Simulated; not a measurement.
Species: Ds I. Configuration: [Rn] 5f14 6d9 7s1 (a chosen configuration; the ground configuration is not known). All-electron calculation, scalar-relativistic Kohn-Sham, revPBE, spin-polarised, spherical densities, finite nucleus; open shells are filled with parallel spins first (spin-orbit coupling, left out, can overturn this in heavy ions); Fermi nuclear charge, rms radius 6.05 fm (estimated from 0.836 A^(1/3) + 0.57 fm). Program: a radial shooting solver on a logarithmic mesh with Libxc functionals.

Radial electron density D(r) = 4 pi r^2 rho(r):

```
   r/bohr * D(r) (the largest magnitude, 229, reaches the edge; | marks zero)
 0.001004 |              *
 0.001168 |                *
 0.001371 |                   *
 0.001609 |                      *
 0.001873 |                         *
 0.002198 |                            *
 0.002559 |                               *
 0.003003 |                                  *
 0.003496 |                                    *
 0.004102 |                                       *
 0.004814 |                                        *
 0.005604 |                                        *
 0.006577 |                                        *
 0.007656 |                                      *
 0.008985 |                                    *
  0.01046 |                                   *
  0.01227 |                                  *
   0.0144 |                                  *
  0.01677 |                                     *
  0.01968 |                                          *
  0.02291 |                                               *
  0.02688 |                                                    *
   0.0313 |                                                      *
  0.03673 |                                                     *
   0.0431 |                                                *
  0.05018 |                                            *
  0.05888 |                                           *
  0.06855 |                                              *
  0.08044 |                                                   *
  0.09365 |                                                      *
   0.1099 |                                                  *
    0.129 |                                          *
   0.1501 |                                    *
   0.1762 |                                     *
   0.2051 |                                         *
   0.2407 |                                        *
   0.2802 |                                *
   0.3288 |                      *
   0.3859 |                *
   0.4492 |                *
   0.5272 |                *
   0.6137 |              *
   0.7202 |           *
   0.8384 |        *
   0.9839 |     *
    1.155 |    *
    1.344 |   *
    1.577 |  *
    1.836 | *
    2.155 |*
    2.509 |*
    2.944 *
    3.455 *
    4.022 *
     4.72 *
    5.495 *
    6.448 *
    7.507 *
    8.809 *
```

D(r) has 5 maxima, at r = 0.00556, 0.0321, 0.0929, 0.219, 0.507 bohr, and minima at 0.0127, 0.0570, 0.159, 0.421 bohr, inside which lie 1.78, 10.56, 30.27, 62.91 electrons.

The run behind this needed 0.51 s (wall time) on one thread (processor not recorded).
